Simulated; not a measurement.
Question: Numerical settings for neutral oganesson, [Rn] 5f14 6d10 7s2 7p6. Method: Dirac Kohn-Sham, PBE, spin-unpolarised, spherical densities, finite nucleus; Fermi nuclear charge, rms radius 6.14 fm (estimated from 0.836 A^(1/3) + 0.57 fm); computed with a radial shooting solver on a logarithmic mesh with Libxc functionals. The defaults (mesh step 0.008 in ln r, mesh end at 40 bohr or more with all orbitals vanishing there, Anderson mixing 0.5 over 9 steps, residual threshold near 1e-9 with the energy settled to 1e-9 hartree or 1e-11 of itself, here a cap of 90 iterations) give E = -54842.363 hartree and 7p3/2 at -5.494 eV in 14 iterations. Run on one thread of a shared host, so times are rough (Arm Neoverse N1): 0.27 s of CPU time, 0.27 s wall, 14 iterations on 2440 mesh points. One setting is changed at a time: mesh step in ln r 0.2; mesh step in ln r 0.02; mesh step in ln r 0.08; mesh end (bohr) 20; mesh end (bohr) 3; residual threshold 0.01; residual threshold 1e-16; mixing 1; linear mixing, mixing 0.2; linear mixing, mixing 1; mixing history 2; iteration cap 5. Which runs fail to converge, and which converge to a wrong energy?

Answer: Not converged within the cap: mesh step in ln r 0.2; mesh step in ln r 0.08; residual threshold 1e-16; linear mixing, mixing 1; iteration cap 5. Settled on a wrong energy, with an occupied level pushed above zero by the early mesh end: mesh end (bohr) 3 (+4.06 hartree). Apart from these: no run marked as converged misses the energy by more than 1 mhartree.
